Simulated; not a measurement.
Values are calculated unless marked as measured or tabulated.
Cd, configuration [Ar] 3d10 4s2 4p5.75 4d10 5s2 6s0.25 (fractional occupations, a model configuration). Level of theory: scalar-relativistic Kohn-Sham, PBE, spin-polarised, spherical densities, finite nucleus; open shells are filled with parallel spins first (spin-orbit coupling, left out, can overturn this in heavy ions); Fermi nuclear charge, rms radius 4.6087 fm (a radial shooting solver on a logarithmic mesh with Libxc functionals).

Normalised radial functions P(r) = r R(r), r in bohr:

```
   r/bohr * 4p up, o 4d up, + 4d down (the largest magnitude, 1.15, reaches the edge; | marks zero, & curves that meet)
  0.00391                             &
 0.004625                             &
 0.005471                             &
 0.006421                             &*
 0.007595                             &*
 0.008985                             &*
  0.01054                             &*
  0.01247                             & *
  0.01475                             & *
  0.01731                             &  *
  0.02048                             &  *
  0.02423                             &   *
  0.02843                             &    *
  0.03363                             |&    *
  0.03979                             |&      *
  0.04669                             |&       *
  0.05523                             | &      *
  0.06534                             |  &      *
  0.07667                             |   &    *
   0.0907                             |    &  *
   0.1073                             |     &
   0.1259                             | *     &
   0.1489                          *  |         &
   0.1762                     *       |          &
   0.2068                 *           |          &
   0.2446              *              |          &
   0.2893               *             |        &
   0.3395                  *          |     &
   0.4016                         *   |&
   0.4751                        &    |     *
   0.5575                  &          |              *
   0.6595             &               |                      *
   0.7802         &                   |                          *
   0.9156       &                     |                          *
    1.083       &                     |                      *
    1.281         &                   |                 *
    1.503            &                |           *
    1.779                &            |      *
    2.104                   &         |   *
    2.469                      &      | *
    2.921                         &   |*
    3.455                           & *
    4.054                            &*
    4.796                            &*
    5.673                             &
    6.658                             &
    7.876                             &
    9.316                             &
    10.93                             &
    12.93                             &
     15.3                             &
    17.95                             &
    21.24                             &
    25.12                             &
    29.48                             &
    34.88                             &
```

4p up: eigenvalue -69.898 eV, 2 radial nodes at r = 0.136, 0.430 bohr, <r> = 0.958 bohr, 90 % of the charge inside 1.41 bohr. 4d up: eigenvalue -14.323 eV, 1 radial node at r = 0.415 bohr, <r> = 1.27 bohr, 90 % of the charge inside 2.02 bohr. 4d down: eigenvalue -14.126 eV, 1 radial node at r = 0.415 bohr, <r> = 1.27 bohr, 90 % of the charge inside 2.02 bohr.

The run behind this took 0.37 s of wall time on one thread (processor not recorded).
